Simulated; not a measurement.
Here is a job for the program.
Input:
```yaml
crystal:
  periodic: [false, false, false]
  atoms:
    - {symbol: Si, position_ang: [-1.82000623, 0.04632075, -0.02382735]}
    - {symbol: I, position_ang: [0.57599065, -0.01465946, 0.00754081]}
    - {symbol: H, position_ang: [-2.49146625, 1.33625566, -0.02296859]}
    - {symbol: H, position_ang: [-2.55595083, -1.20779449, -0.04311171]}
basis:
  gaussian:
    orbitals: def2-SVPD
hamiltonian:
  xc: {name: wB97X}
total_charge: 1
```

Question: What is the computed number of basis functions (unnamed code with WB97X/def2-SVPD)?

Answer: 75

Question: Give the total energy at the level WB97X/def2-SVPD.

Answer: -588.0375 Eh
